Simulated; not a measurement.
Species: As+. Configuration: [Ar] 3d10 4s2 4p2 (the NIST ground configuration). Method: scalar-relativistic Kohn-Sham, PBE, spin-unpolarised, spherical densities, point nucleus; computed with a radial shooting solver on a logarithmic mesh with Libxc functionals.

Unscreened Slater integrals over Kohn-Sham orbitals (hartree).

\begin{tabular}{lr}
integral & value \\ \hline
F0(4p,4p) & 0.39092 \\
F2(4p,4p) & 0.20355 \\
F0(4p,4s) & 0.42850 \\
G1(4p,4s) & 0.27928 \\
F0(4p,3d) & 0.51116 \\
F2(4p,3d) & 0.099696 \\
G1(4p,3d) & 0.035385 \\
G3(4p,3d) & 0.031187 \\
F0(4p,3p) & 0.51461 \\
F2(4p,3p) & 0.089446 \\
G0(4p,3p) & 0.021412 \\
G2(4p,3p) & 0.024532 \\
F0(4s,4s) & 0.48107 \\
F0(4s,3d) & 0.61406 \\
G2(4s,3d) & 0.056316 \\
F0(4s,3p) & 0.61971 \\
G1(4s,3p) & 0.038531 \\
F0(3d,3d) & 1.3634 \\
F2(3d,3d) & 0.64123 \\
F4(3d,3d) & 0.40104 \\
F0(3d,3p) & 1.4062 \\
F2(3d,3p) & 0.66984 \\
G1(3d,3p) & 0.81782 \\
G3(3d,3p) & 0.50225 \\
F0(3p,3p) & 1.4640 \\
F2(3p,3p) & 0.73247 \\
\end{tabular}

Derived for the open shells (J is the average intra-shell exchange parameter used in DFT+U). 4p: J = F2/5 = 0.04071 hartree; in LS coupling 1D lies 6 F2/25 = 0.04885 hartree above 3P.

The calculation behind this took 0.09 s of wall time on one thread (processor not recorded).
